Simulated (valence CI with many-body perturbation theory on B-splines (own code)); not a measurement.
# Forbidden lines of Fl101+

Method: valence CI with perturbative core correlation (CI+MBPT): three valence electrons over a frozen Dirac-Fock core [Ne], a basis of 11 s, 11 p, 9 d, 7 f, 5 g, 2 h, 1 i functions for each j, with the one-electron correlation potential Σ1 (screened to all orders), the two-electron term Σ2, the three-electron term Σ3, Breit, model QED; selected single and double excitations, second order for the rest (own B-spline code, finite nucleus).

The last digits are not significant, and no measured levels were compared; by estimate large intervals hold to a few tenths of a per cent, small ones and those within an open d or f shell to about a per cent. The start configuration was taken from a lighter ion of the sequence.

Lines 1 to 27 of 27 in falling wavelength, among levels below 8698.9 eV, chosen from the decays that carry over 1 % of a level's rate. Wavelengths and rates use the calculated energies. Electric multipoles are in the length gauge, E1 and E2 with the static RPA response of the core. Weak lines are less certain than strong ones. Lines between different terms over intervals too small for the method are left out, as are lines whose strength nearly cancels. The highest levels of a list are the least certain.

Levels are named by their leading jj configuration (3d3/2^4 stands for four electrons in 3d with j = 3/2), which in mixed levels can hold well under half, so a name can repeat and another be missing. Letters in brackets count levels of one name in rising energy.

| λ vac (Å) | Upper | Lower | Type | A (s⁻¹) | Branch % |
| --- | --- | --- | --- | --- | --- |
| 3.786 | (3s 3p3/2 3d5/2) J=9/2 | (3s 3p1/2 3d5/2) J=5/2 [b] | E2 | 2.16e+09 | 1.2 |
| 3.763 | (3s 3p3/2 3d5/2) J=9/2 | (3s 3p1/2 3d5/2) J=7/2 | M1 | 1.43e+11 | 77.8 |
| 3.763 | (3s 3p3/2 3d5/2) J=9/2 | (3s 3p1/2 3d5/2) J=7/2 | E2 | 1.21e+10 | 6.6 |
| 3.761 | (3s 3p1/2 3p3/2) J=3/2 [a] | (3s 3p1/2^2) J=1/2 | M1 | 1.49e+11 | 7.0 |
| 3.731 | (3s 3p3/2 3d5/2) J=9/2 | (3s 3p1/2 3d5/2) J=5/2 [a] | E2 | 2.32e+10 | 12.7 |
| 3.728 | (3s 3p3/2 3d5/2) J=7/2 [a] | (3s 3p1/2 3d5/2) J=5/2 [b] | M1 | 9.12e+10 | 1.1 |
| 3.724 | (3s 3p1/2 3p3/2) J=5/2 | (3s 3p1/2^2) J=1/2 | E2 | 3.09e+10 | 44.0 |
| 3.694 | (3s^2 3p3/2) J=3/2 | (3s^2 3p1/2) J=1/2 | M1 | 1.42e+11 | 45.1 |
| 3.694 | (3s^2 3p3/2) J=3/2 | (3s^2 3p1/2) J=1/2 | E2 | 3.74e+10 | 11.9 |
| 3.678 | (3s 3p3/2 3d5/2) J=1/2 | (3s 3p1/2 3d5/2) J=3/2 | M1 | 1.44e+11 | 1.9 |
| 3.389 | (3s 3p1/2 3p3/2) J=5/2 | (3s^2 3p1/2) J=1/2 | M2 | 1.43e+09 | 2.0 |
| 3.111 | (3s 3p1/2 3d3/2) J=3/2 [a] | (3s^2 3p1/2) J=1/2 | E2 | 1.59e+10 | 2.2 |
| 3.082 | (3s 3p1/2 3d3/2) J=5/2 | (3s^2 3p1/2) J=1/2 | E2 | 6.27e+10 | 49.6 |
| 3.081 | (3p1/2 3d3/2 3d5/2) J=9/2 | (3s 3p1/2 3d5/2) J=5/2 [b] | E2 | 4.74e+10 | 1.4 |
| 3.058 | (3p1/2^2 3d3/2) J=3/2 | (3s 3p1/2^2) J=1/2 | E2 | 9.40e+10 | 18.4 |
| 3.044 | (3p1/2 3d3/2 3d5/2) J=1/2 | (3s 3p1/2 3d5/2) J=5/2 [a] | E2 | 7.01e+10 | 1.7 |
| 2.675 | (3s 3p3/2 3d5/2) J=7/2 [a] | (3s^2 3p3/2) J=3/2 | E2 | 1.17e+11 | 1.5 |
| 2.669 | (3p1/2 3d3/2 3d5/2) J=7/2 | (3s 3p1/2 3d3/2) J=5/2 | E2 | 1.24e+11 | 2.9 |
| 2.657 | (3s 3p1/2 3d5/2) J=5/2 [b] | (3s^2 3p1/2) J=1/2 | E2 | 2.19e+11 | 6.1 |
| 2.656 | (3p1/2 3d3/2 3d5/2) J=9/2 | (3s 3p1/2 3d3/2) J=5/2 | E2 | 1.81e+11 | 5.2 |
| 2.655 | (3s 3p1/2 3d5/2) J=3/2 | (3s^2 3p1/2) J=1/2 | E2 | 2.38e+11 | 3.6 |
| 2.648 | (3p1/2^2 3d5/2) J=5/2 | (3s 3p1/2^2) J=1/2 | E2 | 1.89e+11 | 5.3 |
| 2.648 | (3p1/2 3d3/2 3d5/2) J=7/2 | (3s 3p1/2 3d3/2) J=3/2 [a] | E2 | 5.73e+10 | 1.4 |
| 2.647 | (3s 3p3/2 3d5/2) J=1/2 | (3s^2 3p3/2) J=3/2 | E2 | 2.36e+11 | 3.1 |
| 2.645 | (3p1/2 3d3/2 3d5/2) J=5/2 | (3s 3p1/2 3d3/2) J=3/2 [a] | E2 | 1.08e+11 | 1.1 |
| 2.639 | (3p1/2 3d3/2 3d5/2) J=3/2 | (3s 3p1/2 3d3/2) J=3/2 [a] | E2 | 1.45e+11 | 2.3 |
| 2.635 | (3p1/2 3d3/2 3d5/2) J=1/2 | (3s 3p1/2 3d3/2) J=3/2 [a] | E2 | 1.63e+11 | 3.9 |

Timing: the calculation behind this took 1.7 min of wall time on one thread of Arm Neoverse V1. The host was shared with other jobs, which can slow a run.
